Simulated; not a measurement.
Relaxation of PtS (multiplicity 3). Method: r2SCANh/def2-TZVP with def2 ECPs, unrestricted as run.

Input:
```yaml
crystal:
  periodic: [false, false, false]
  atoms:
    - { symbol: Pt, position_ang: [-0.0156, -0.0382, -1.0799] }
    - { symbol: S, position_ang: [0.0156, 0.0382, 1.0799] }
basis:
  gaussian: { orbitals: def2-TZVP }
hamiltonian:
  xc: r2scanh
magnetization:
  spin_polarized: true
  initial_magnetization: 2
relax:
  f_tol: 0.004
  max_steps: 150
  escape_saddle: false
```

Output:

```
[...]
integrals: 0.02 GiB planned
657 factors; their error is unknown
mean field: 0.31 GiB planned
mean field evaluation 1: about -14080.7554 eV, gradient 2.1e1 eV
mean field evaluation 2: about -14065.9720 eV, gradient 6.1e1 eV
mean field evaluation 4: about -14082.4258 eV, gradient 1.9e0 eV
mean field evaluation 8: about -14082.4610 eV, gradient 1.2e-1 eV
mean field evaluation 16: about -14082.4611 eV, gradient 1.0e-4 eV
mean field evaluation 32: about -14082.4291 eV, gradient 2.2e0 eV
mean field -14082.46108364 eV, -517.5208993888 hartree, gradient 6.3e-6 eV, S^2 2.014355; 3 other end points of the search recorded, 0 dependent functions left out
the calculation of the forces begins
reference -14082.46109558 eV, -517.5208998275 hartree; 18, 16 occupied and 59, 61 virtual orbitals, 657 factors
relax step   1: F+E_penalty+E_count = -14082.46108364 eV  Δ(F+E_penalty+E_count) = +0.000e0 eV  max|allowed force component| = 2.668e0 eV/Å  Δτ_max = 0.0000 Å  (75 SCF iters, accepted)
these checks for a lower state are left out or cut short: starts, cluster_reference, orbital_swaps, neighbouring_geometries, increment
integrals: 0.02 GiB planned
657 factors; their error is unknown
mean field: 0.32 GiB planned
mean field -14082.63945405 eV, -517.5274543805 hartree, gradient 2.3e-5 eV, S^2 2.015520; 0 other end points of the search recorded, 0 dependent functions left out
the calculation of the forces begins
reference -14082.63946586 eV, -517.5274548144 hartree; 18, 16 occupied and 59, 61 virtual orbitals, 657 factors
relax step   2: F+E_penalty+E_count = -14082.63945405 eV  Δ(F+E_penalty+E_count) = -1.784e-1 eV  max|allowed force component| = 5.393e-1 eV/Å  Δτ_max = 0.0707 Å  (47 SCF iters, accepted)
these checks for a lower state are left out or cut short: starts, cluster_reference, orbital_swaps, neighbouring_geometries, increment
integrals: 0.02 GiB planned
657 factors; their error is unknown
mean field: 0.31 GiB planned
mean field -14082.64361150 eV, -517.5276071639 hartree, gradient 1.3e-5 eV, S^2 2.015286; 0 other end points of the search recorded, 0 dependent functions left out
the calculation of the forces begins
reference -14082.64362333 eV, -517.5276075988 hartree; 18, 16 occupied and 59, 61 virtual orbitals, 657 factors
relax step   3: F+E_penalty+E_count = -14082.64361150 eV  Δ(F+E_penalty+E_count) = -4.157e-3 eV  max|allowed force component| = 1.757e-1 eV/Å  Δτ_max = 0.0119 Å  (43 SCF iters, accepted)
these checks for a lower state are left out or cut short: starts, cluster_reference, orbital_swaps, neighbouring_geometries, increment
integrals: 0.02 GiB planned
657 factors; their error is unknown
mean field: 0.32 GiB planned
mean field -14082.64415128 eV, -517.5276270003 hartree, gradient 1.3e-5 eV, S^2 2.015348; 0 other end points of the search recorded, 0 dependent functions left out
the calculation of the forces begins
reference -14082.64416310 eV, -517.5276274350 hartree; 18, 16 occupied and 59, 61 virtual orbitals, 657 factors
relax step   4: F+E_penalty+E_count = -14082.64415128 eV  Δ(F+E_penalty+E_count) = -5.398e-4 eV  max|allowed force component| = 5.472e-3 eV/Å  Δτ_max = 0.0032 Å  (44 SCF iters, accepted)
these checks for a lower state are left out or cut short: starts, cluster_reference, orbital_swaps, neighbouring_geometries, increment
integrals: 0.02 GiB planned
657 factors; their error is unknown
mean field: 0.32 GiB planned
mean field evaluation 64: about -14082.6442 eV, gradient 1.5e-5 eV
mean field -14082.64415179 eV, -517.5276270192 hartree, gradient 1.8e-5 eV, S^2 2.015346; 0 other end points of the search recorded, 0 dependent functions left out
the calculation of the forces begins
reference -14082.64416362 eV, -517.5276274538 hartree; 18, 16 occupied and 59, 61 virtual orbitals, 657 factors
relax step   5: F+E_penalty+E_count = -14082.64415179 eV  Δ(F+E_penalty+E_count) = -5.134e-7 eV  max|allowed force component| = 9.001e-6 eV/Å  Δτ_max = 0.0001 Å  (30 SCF iters, accepted)
integrals: 0.02 GiB planned
657 factors; their error is unknown
mean field: 0.32 GiB planned
mean field -14082.64415179 eV, -517.5276270192 hartree, gradient 1.8e-5 eV, S^2 2.015346; 2 other end points of the search recorded, 0 dependent functions left out
the calculation of the forces begins
reference -14082.64416362 eV, -517.5276274538 hartree; 18, 16 occupied and 59, 61 virtual orbitals, 657 factors
Total energy: -14082.64416362 eV, -517.5276274538 hartree
Atom 0 at    -0.014707    -0.036014    -1.018110 Å, force    -0.000000    -0.000000    -0.000009 eV/Å
Atom 1 at     0.014707     0.036014     1.018110 Å, force     0.000000     0.000000     0.000009 eV/Å
Dipole moment:    -0.005054    -0.012375    -0.349839 e Å
```

Vibrations at the relaxed geometry, end of the output:

```
the calculation of the forces begins
reference -14082.64407278 eV, -517.5276241156 hartree; 18, 16 occupied and 59, 61 virtual orbitals, 657 factors
these checks for a lower state are left out or cut short: stability, starts, cluster_reference, orbital_swaps, neighbouring_geometries, increment
integrals: 0.02 GiB planned
657 factors; their error is unknown
mean field: 0.32 GiB planned
mean field evaluation 128: about -14082.6441 eV, gradient 4.6e-6 eV
mean field -14082.64406012 eV, -517.5276236506 hartree, gradient 4.6e-6 eV, S^2 2.015370; 0 other end points of the search recorded, 0 dependent functions left out
the calculation of the forces begins
reference -14082.64407195 eV, -517.5276240851 hartree; 18, 16 occupied and 59, 61 virtual orbitals, 657 factors
Total energy: -14082.64416362 eV, -517.5276274538 hartree
Atom 0 at    -0.014707    -0.036014    -1.018110 Å, force    -0.000000    -0.000000    -0.000011 eV/Å
Atom 1 at     0.014707     0.036014     1.018110 Å, force     0.000000     0.000000     0.000011 eV/Å
Dipole moment:    -0.005054    -0.012375    -0.349842 e Å
Vibrations: 537.02 cm⁻¹, zero-point energy 0.033291 eV
```

Outcome: the intended bonds are there; minimum. Spin–orbit coupling is left out, which matters for heavy atoms. No other multiplicity that converged ends lower. <S²> = 2.02. Bonds are judged by distance (1.2 times the sum of covalent radii, 1.32 for bridging hydrogen, 1.5 where pieces are held stiffly; atoms across a flat four-ring of two O, N, S or halogen bridges, and doubly bridged s-block atoms, are not joined).
